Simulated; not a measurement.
Reactions of C2H7FSSi, SMILES `CC(F)S[SiH3]`.

Computed with an electronic-structure code on PBE0-D4/def2-TZVP structures; ΔE is electronic, products minus reactants. CCSD(T)/CBS is the MP2 limit (def2-TZVPP, def2-QZVPP) plus CCSD(T) − MP2 in def2-TZVPP, frozen cores. This one scheme is used for every species. Double bonds are as drawn, so ΔE can hold a change between cis and trans. Each species was taken in one conformer, which may not be the lowest.

**Question.** Order these by ΔE at CCSD(T)/CBS, lowest first. (Best estimate.)
A. `CC(F)S[SiH3]` + H₂ → `FCS[SiH3]` + CH₄
B. `CC(F)S[SiH3]` + H₂O → `OC(F)S[SiH3]` + CH₄
C. `CC(F)S[SiH3]` → `CC(F)S` + `[SiH2]`
D. `CC(F)S[SiH3]` + `C#CO` → `C#COC(C)F` + `[SiH3]S`
E. `CC(F)S[SiH3]` → `CS[SiH3]` + `[CH]F`
F. `CC(F)S[SiH3]` + CH₄ → `CC(C)S[SiH3]` + H–F
G. `CC(F)S[SiH3]` + `C/C(Cl)=C/F` → `C/C(Cl)=C(\F)[SiH3]` + `CC(F)S`

**Answer.** A (-0.53 eV), F (-0.39 eV), D (-0.02 eV), B (+0.13 eV), G (+0.55 eV), C (+2.97 eV), E (+3.97 eV).

Largest T1 diagnostic: 0.018, for `[CH]F`.

Wall times of runs on species here: MP2/def2-QZVPP single point (9 runs), 4 to 46 s each. They ran on 2 to 4 threads of various AMD EPYC, Arm Neoverse and Intel Xeon processors (where recorded), plus one NVIDIA H100 GPU for 2 of the runs. Some shared hosts and GPUs; development build.
